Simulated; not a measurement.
Problem. Coulomb parameter of the 5f shell of the mendelevium ion Md3+ in the model configuration [Rn] 5f11 7s1, as a second difference U = [E(n + 1) + E(n - 1) - 2 E(n)] / (1)^2 with all orbitals relaxed. "Bare": the charge of the atom changes with n. "Screened": the 7s shell takes up the change at fixed total charge, which measures U(5f,5f) + U(7s,7s) - 2 U(5f,7s). Method: Dirac Kohn-Sham, PBE, spin-unpolarised, spherical densities, finite nucleus; open shells are shared between the two j in proportion to 2j + 1; Fermi nuclear charge, rms radius 5.89 fm (estimated from 0.836 A^(1/3) + 0.57 fm); computed with a radial shooting solver on a logarithmic mesh with Libxc functionals. Estimate both.

Solution. U(bare) = 16.754 eV, U(screened by 7s) = 5.185 eV.

Time and hardware: 5 timed runs behind this took 0.15 to 0.16 s of wall time each (median 0.15 s), on one thread (processor not recorded).
